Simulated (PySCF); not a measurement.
One ligand Y is varied and pulled off as a radical: Cd(OH)1–Y. Isolated molecules, 0 K electronic values unless said otherwise. One relaxed conformer stands for each flexible species; it need not be the lowest. Multiplicities are imposed; where one is given, others were not computed. Strings in code marks are SMILES.

All values below come from PySCF with PBE-D3(BJ)/def2-TZVP // TPSS-D3(BJ)/def2-SVP. 

```json
[
 {"species": "ligand removed as a radical", "LUMO (eV)": "–", "coordination number": "1"},
 {"species": "Y = F ([Cd(OH)(F)])", "LUMO (eV)": "?", "coordination number": "2"},
 {"species": "Y = Br ([Cd(OH)(Br)])", "LUMO (eV)": "-2.87", "coordination number": "2"},
 {"species": "Y = OH ([Cd(OH)2])", "LUMO (eV)": "-2.43", "coordination number": "2"},
 {"species": "Y = NH2 ([Cd(OH)(NH2)])", "LUMO (eV)": "?", "coordination number": "2"},
 {"species": "Y = N(CH3)2 ([Cd(OH)(N(CH3)2)])", "LUMO (eV)": "-1.94", "coordination number": "2"}
]
```

Problem. Complete the blanks.

Solution. 
- Y = F ([Cd(OH)(F)]), LUMO (eV): -2.89
- Y = NH2 ([Cd(OH)(NH2)]), LUMO (eV): -1.92
